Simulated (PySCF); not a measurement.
These 8 structures share the formula C5H10Se. Method used: PBE0-D3(BJ)/def2-SVP geometry optimisation, gas phase in PySCF. Energies are electronic, without zero-point or thermal terms, for one conformer each. No frequencies were run at this level. Point groups hold within 0.08 Å.

Question: Rank from lowest to highest electronic energy at this level (kcal/mol).
A. `[CH2:1]=[C:2]([CH3:3])[CH2:4][Se:5][CH3:6]` with C1–C2–C4–Se5 104°, C2–C4–Se5–C6 160°
B. `[CH3:1][Se:2][C@@H:3]1[CH2:4][C@@H:5]1[CH3:6]` with C1–Se2–C3–C4 -68°
C. `[CH2:1]=[C:2]([CH3:3])[C@H:4]([CH3:5])[SeH:6]` with C1–C2–C4–C5 22°, C2–C4–Se6–H -157°
D. `[CH3:1][C@@H:2]1[CH2:3][CH2:4][Se:5][CH2:6]1` with C1–C2–C3–C4 -177°, C2–C3–C4–Se5 39°, C3–C4–Se5–C6 -14°, C4–Se5–C6–C2 -14°
E. `[CH3:1][CH2:2][CH2:3][CH2:4][CH:5]=[Se:6]` with C1–C2–C3–C4 180°, C2–C3–C4–C5 178°, C3–C4–C5–Se6 121°
F. `[CH3:1][CH:2]([CH3:3])[CH2:4][CH:5]=[Se:6]` with C1–C2–C4–C5 -62°, C2–C4–C5–Se6 -116°
G. `[SeH:1][CH2:2][CH:3]1[CH2:4][CH2:5][CH2:6]1` with H–Se1–C2–C3 63°, Se1–C2–C3–C4 67°
H. `[CH2:1]=[CH:2][C@H:3]([SeH:4])[CH2:5][CH3:6]` with C1–C2–C3–Se4 -108°, C2–C3–Se4–H -164°, C2–C3–C5–C6 -64°

Answer: D (0.0), C (21.1), F (23.1), G (23.3), E (23.7), A (24.0), H (24.3), B (26.2).

As drawn, the highest has a three-membered ring, which the lowest lacks. Neighbours under 2.5 kcal/mol apart (C=C(C)[C@H](C)[SeH] and CC(C)CC=[Se]; CC(C)CC=[Se] and [SeH]CC1CCC1; [SeH]CC1CCC1 and CCCCC=[Se]; CCCCC=[Se] and C=C(C)C[Se]C; others) can change places with a better method, another conformer or zero-point energy.

```json
{"SMILES": "C[C@@H]1CC[Se]C1", "E (Eh)": "-2597.16986", "E rel (kcal/mol)": "0.0", "dipole (D)": "1.98", "point group": "C1", "A, B, C (MHz)": "4921, 1539, 1237"}
{"SMILES": "C=C(C)[C@H](C)[SeH]", "E (Eh)": "-2597.13620", "E rel (kcal/mol)": "21.1", "dipole (D)": "1.42", "point group": "C1", "A, B, C (MHz)": "3191, 1519, 1212"}
{"SMILES": "CC(C)CC=[Se]", "E (Eh)": "-2597.13299", "E rel (kcal/mol)": "23.1", "dipole (D)": "2.46", "point group": "C1", "A, B, C (MHz)": "5273, 949.8, 894.4"}
{"SMILES": "[SeH]CC1CCC1", "E (Eh)": "-2597.13273", "E rel (kcal/mol)": "23.3", "dipole (D)": "1.52", "point group": "C1", "A, B, C (MHz)": "7098, 960.6, 897.8"}
{"SMILES": "CCCCC=[Se]", "E (Eh)": "-2597.13212", "E rel (kcal/mol)": "23.7", "dipole (D)": "2.53", "point group": "C1", "A, B, C (MHz)": "11320, 594.4, 589.3"}
{"SMILES": "C=C(C)C[Se]C", "E (Eh)": "-2597.13163", "E rel (kcal/mol)": "24.0", "dipole (D)": "1.48", "point group": "C1", "A, B, C (MHz)": "4999, 1186, 1151"}
{"SMILES": "C=C[C@H]([SeH])CC", "E (Eh)": "-2597.13113", "E rel (kcal/mol)": "24.3", "dipole (D)": "1.58", "point group": "C1", "A, B, C (MHz)": "2980, 1402, 1005"}
{"SMILES": "C[Se][C@@H]1C[C@@H]1C", "E (Eh)": "-2597.12817", "E rel (kcal/mol)": "26.2", "dipole (D)": "1.37", "point group": "C1", "A, B, C (MHz)": "4394, 1542, 1280"}
```

How do the relative energies change in single points at PBE0/pcSseg-1 (no added dispersion term) on the same geometries?

| SMILES | PBE0-D3(BJ)/def2-SVP (kcal/mol) | PBE0/pcSseg-1 (kcal/mol) | shift |
| --- | --- | --- | --- |
| C[C@@H]1CC[Se]C1 | 0.0 | 0.0 | 0.0 |
| C=C(C)[C@H](C)[SeH] | 21.1 | 19.6 | -1.5 |
| CC(C)CC=[Se] | 23.1 | 21.7 | -1.4 |
| [SeH]CC1CCC1 | 23.3 | 23.4 | +0.1 |
| CCCCC=[Se] | 23.7 | 21.5 | -2.2 |
| C=C(C)C[Se]C | 24.0 | 21.4 | -2.6 |
| C=C[C@H]([SeH])CC | 24.3 | 22.5 | -1.8 |
| C[Se][C@@H]1C[C@@H]1C | 26.2 | 25.2 | -1.0 |

Each column counts from its own lowest isomer. The lowest isomer stays, but the order above it changes; the largest shift is 2.6 kcal/mol.

Wall-clock times with 16 atoms in the input: PBE0/pcSseg-1 NMR shielding (8 runs), 20 to 33 s each; PBE0-D3(BJ)/def2-SVP geometry optimisation (8 runs), 38 s to 2.3 min each. They ran on one thread (processor not recorded). The times give a sense of scale, and aren't a controlled comparison.
